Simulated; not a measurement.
Reactions of `CC[N](C)[GaH][CH3]`.

Computed with an electronic-structure code on PBE0-D4/def2-TZVP structures; ΔE is electronic, products minus reactants. CCSD(T)/CBS adds triple-zeta CCSD(T) − MP2 to the extrapolated MP2 energy (def2 sets, frozen cores). This one scheme is used for every species. For Ga, Se outer-core shells are correlated without core-valence functions, which leaves a few kJ/mol of doubt a bond. Scalar relativity is left out up to krypton. One conformer a species, not always the lowest.

| reaction | CCSD(T)/CBS(def2) (eV) |
| --- | --- |
| `CC[N](C)[GaH][CH3]` + `CC(=O)CC=O` → `CCC(=O)CC(C)=O` + `C[NH][GaH][CH3]` | ? |
| `CC[N](C)[GaH][CH3]` + `C[SeH]` → `[CH3][GaH][Se]C` + `CCNC` | -0.62 |
| `CC[N](C)[GaH][CH3]` + SiH₄ → `[CH3][GaH][SiH3]` + `CCNC` | 0.46 |
| `CC[N](C)[GaH][CH3]` → `C[NH][GaH][CH3]` + `C=C` | 0.90 |
| `CC[N](C)[GaH][CH3]` + HCl → `CC[N](C)[GaH][Cl]` + CH₄ | -1.46 |
| `CC[N](C)[GaH][CH3]` + CH₃OH → `C[O][GaH][CH3]` + `CCNC` | -0.12 |
| `CC[N](C)[GaH][CH3]` + `C=CS` → `C=CSCC` + `C[NH][GaH][CH3]` | -0.27 |
| `CC[N](C)[GaH][CH3]` + HCl → `[CH3][GaH][Cl]` + `CCNC` | ? |
| `CC[N](C)[GaH][CH3]` + CH₃NH₂ → `C[NH][GaH][CH3]` + `CCNC` | ? |
| `CC[N](C)[GaH][CH3]` + H₂S → `[CH3][GaH][SH]` + `CCNC` | -0.50 |

(1) Fill in the missing values. (Estimate.)

Largest T1 diagnostic: 0.015, for `CC(=O)CC=O`.

## Answers

(1) The program gave: `CC[N](C)[GaH][CH3]` + `CC(=O)CC=O` → `CCC(=O)CC(C)=O` + `C[NH][GaH][CH3]`: -0.60 eV; `CC[N](C)[GaH][CH3]` + HCl → `[CH3][GaH][Cl]` + `CCNC`: -0.80 eV; `CC[N](C)[GaH][CH3]` + CH₃NH₂ → `C[NH][GaH][CH3]` + `CCNC`: 0.00 eV.

Wall-clock times of runs on species here (2 to 18 atoms): PBE0-D4/def2-TZVP relaxation (21 runs), 0.6 to 76 s each on 2 to 4 threads, plus one NVIDIA H100 GPU for 4 of the runs; PBE0-D4/def2-TZVP vibrational analysis (17 runs), 1.5 s to 3.6 min each on 2 to 4 threads. They ran on various AMD EPYC, Arm Neoverse and Intel Xeon processors (where recorded). Some hosts and some GPUs were shared, so the times are rough. The program was a development build.
